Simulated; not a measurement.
Values are calculated unless marked as measured or tabulated.
Fm67+, configuration [Ar] 3d10 4s2 4p3. Level of theory: scalar-relativistic Kohn-Sham, exchange-only LDA, spin-polarised, spherical densities, point nucleus; open shells are filled with parallel spins first (spin-orbit coupling, left out, can overturn this in heavy ions) (a radial shooting solver on a logarithmic mesh with Libxc functionals).

Unscreened Slater integrals over Kohn-Sham orbitals (hartree). They are taken over the spin-up orbitals.

F0(4p,4p): 3.3441
F2(4p,4p): 1.7230
F0(4p,4s): 3.4313
G1(4p,4s): 2.2697
F0(4p,3d): 4.2163
F2(4p,3d): 1.2603
G1(4p,3d): 0.40697
G3(4p,3d): 0.41661
F0(4p,3p): 4.1487
F2(4p,3p): 1.3376
G0(4p,3p): 0.37086
G2(4p,3p): 0.44236
F0(4s,4s): 3.5314
F0(4s,3d): 4.3860
G2(4s,3d): 0.45044
F0(4s,3p): 4.3118
G1(4s,3p): 0.46121
F0(3d,3d): 7.4597
F2(3d,3d): 3.8309
F4(3d,3d): 2.4721
F0(3d,3p): 6.9988
F2(3d,3p): 3.3629
G1(3d,3p): 3.6589
G3(3d,3p): 2.4281
F0(3p,3p): 6.7416
F2(3p,3p): 3.3500

Derived for the open shells (J is the average intra-shell exchange parameter used in DFT+U). 4p: J = F2/5 = 0.3446 hartree.

The run behind this took 0.19 s of wall time on one thread (processor not recorded).
